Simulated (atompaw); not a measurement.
# Building the PAW (atompaw) potential for barium (PBEsol, scalar-relativistic).

| Item | Value |
| --- | --- |
| Element | Ba |
| Generator | atompaw 4.2.0.5 |
| Type | PAW |
| Functional | PBEsol |
| Relativity | scalar-relativistic |
| Frozen core | [Kr] 4d10 |
| Valence charge | 10 |
| Reference configuration | 5s2 5p6 5d0 6s1.5 6p0 (charge +0.5) |
| Partial waves | 5s (bound); 6s (bound); 5p (bound); 6p (bound, empty); 5d (bound, empty); 5d channel at 0.25 Ry |
| Local potential | vpsmatchnc scheme with l = 3 at -0.5 Ry, radius 2.75 bohr |
| Core correction | smooth core density matched at 2.50 bohr |
| Augmentation charge | sinc compensation charge, radius 2.20 bohr; PAW radius 3.00 bohr; waves and projectors: bloechl |

All-electron outer shells of the reference configuration (PBEsol, scalar-relativistic, ld1.x):

```json
{"shell": "4d", "level (eV)": "-92.34", "outermost node (bohr)": "0.32", "outermost maximum (bohr)": "0.70"}
{"shell": "5s", "level (eV)": "-36.41", "outermost node (bohr)": "0.80", "outermost maximum (bohr)": "1.47"}
{"shell": "5p", "level (eV)": "-21.43", "outermost node (bohr)": "0.86", "outermost maximum (bohr)": "1.67"}
{"shell": "6s", "level (eV)": "-5.36", "outermost node (bohr)": "1.96", "outermost maximum (bohr)": "4.00"}
{"shell": "5d", "level (eV)": "-4.45", "outermost node (bohr)": "1.00", "outermost maximum (bohr)": "2.43"}
{"shell": "6p", "level (eV)": "-3.04", "outermost node (bohr)": "2.34", "outermost maximum (bohr)": "5.01"}
```

Task: Does this generation succeed?

Result: No. atompaw 4.2.0.5 stopped with "atompaw: The overlap operator has at least one negative eigenvalue!": the overlap operator built from these waves and projectors is not positive definite.

Time and hardware: the atompaw run behind this lasted 6.2 s of wall time on one thread (processor not recorded).
